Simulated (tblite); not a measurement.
Computed values, GFN2-xTB/tblite, gas phase, harmonic and unscaled. Errors from tens to a few hundred cm⁻¹ against measured bands are possible. Modes of hydrogen on sulfur can be 10 to 20 % off. One conformer each. Open shells enter through the occupations alone, without spin polarisation, and single modes of such species can be off by tens of per cent. Thermal functions are those of the rigid rotor and harmonic oscillator, without mixing of conformers.

Question: Order these by their heat capacity Cp at 298.15 K, highest first (J/(mol K)).
A. `C=C(F)[S@](C)=O`
B. `C[C]([O-])CCCS` [radical]
C. `C1=CC=C2[C@@H]([CH]1)CCO2` [radical]
D. `[CH]1C=C2OCCC2=CC1` [radical]
E. `CC(=O)C1=[C]CC=CC1` [radical]

Answer: B (150.3), E (146.7), D (132.4), C (130.5), A (114.3).

| SMILES | atoms | mass (u) | symmetry number | modes under 300 cm⁻¹ | ZPE (kJ/mol) | S translation (J/(mol K)) | S rotation | S vibration | S spin | S | Cp |
| --- | --- | --- | --- | --- | --- | --- | --- | --- | --- | --- | --- |
| C[C]([O-])CCCS | 17 | 118.05 | 1 | 8 | 350.7 | 168.4 | 122.0 | 124.1 | 5.8 | 420.2 | 150.3 |
| CC(=O)C1=[C]CC=CC1 | 18 | 121.07 | 1 | 5 | 373.2 | 168.7 | 120.7 | 112.9 | 5.8 | 408.0 | 146.7 |
| [CH]1C=C2OCCC2=CC1 | 18 | 121.07 | 1 | 4 | 381.4 | 168.7 | 118.9 | 74.8 | 5.8 | 368.1 | 132.4 |
| [CH]1C=CC=C2OCC[C@H]12 | 18 | 121.07 | 1 | 3 | 383.2 | 168.7 | 118.6 | 61.4 | 5.8 | 354.4 | 130.5 |
| C=C(F)[S@](C)=O | 11 | 108.00 | 1 | 4 | 195.1 | 167.2 | 113.6 | 73.9 | 0.0 | 354.8 | 114.3 |

Entropies and Cp are for 298.15 K and 1 bar.

Cost: 4 of the runs behind this (GFN2-xTB harmonic vibrations; inputs of 17 to 18 atoms) took 0.45 to 0.79 s of wall time each, on one thread of Arm Neoverse V2 or Intel Xeon at 2.6 GHz. The hosts were shared, so the times are rough.
